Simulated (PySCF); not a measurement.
Simulated outer-valence photoelectron spectrum of `C(BP)B` (CH7B2P). Method used: EOM-IP-CCSD/aug-cc-pVDZ in PySCF, restricted Hartree–Fock reference, frozen core, non-relativistic, gas phase, PBE0-D3(BJ)/def2-SVP geometry.

Each root has a Gaussian of 0.8 eV full width with its one-hole share as area; cross sections and vibrations are left out, and the highest printed point is 100.

(ionisation energy (eV), intensity): (8.4, 0), (8.6, 2), (8.8, 7), (9.0, 18), (9.2, 33), (9.4, 43), (9.6, 39), (9.8, 25), (10.0, 12), (10.2, 4), (10.4, 1), (10.6, 2), (10.8, 8), (11.0, 25), (11.2, 54), (11.4, 84), (11.6, 100), (11.8, 96), (12.0, 85), (12.2, 76), (12.4, 69), (12.6, 58), (12.8, 42), (13.0, 26), (13.2, 18), (13.4, 24), (13.6, 36), (13.8, 43), (14.0, 37), (14.2, 25), (14.4, 20), (14.6, 27), (14.8, 39), (15.0, 43), (15.2, 34), (15.4, 22), (15.6, 18), (15.8, 26), (16.0, 37), (16.2, 41), (16.4, 32), (16.6, 17), (16.8, 7), (17.0, 2), (17.2, 0)

Problem. Where are the maxima, and how many lines lie under the curve?

Solution. 5 maxima, at 9.5, 11.7, 13.8, 15.0 and 16.2 eV, from 8 lines. At this width some lines have no maximum of their own.

Problem. List the lines with their holes.

Solution. 
```
E (eV)  leading hole (HF orbital)  area  Koopmans (eV)
  9.45                       HOMO  0.95           9.72
 11.50                     HOMO-2  0.95          12.44
 11.58                     HOMO-1  0.95          12.31
 12.10                     HOMO-3  0.95          12.91
 12.61                     HOMO-4  0.95          13.58
 13.81                     HOMO-5  0.94          14.66
 14.96                     HOMO-6  0.94          16.09
 16.15                     HOMO-7  0.90          17.68
```

The widest gap, 2.05 eV, lies between 9.45 and 11.50 eV. Only orbitals with −ε under 21 eV, eight at most, were ionised, so the high end of the curve may lack lines.

The run took 1.8 min wall on an Intel Xeon 6975P-C with one thread, shared host with 192 logical CPUs at a one-minute load of 47, and the process peaked at 2.9 GiB of memory.

Shape of the structure used: `[BH2:1][CH2:2][BH:3][PH2:4]`: B1–C2–B3–P4 103°, H–P4–B3–C2 146°, H–P4–B3–C2 42°.

One conformer stands for the species.
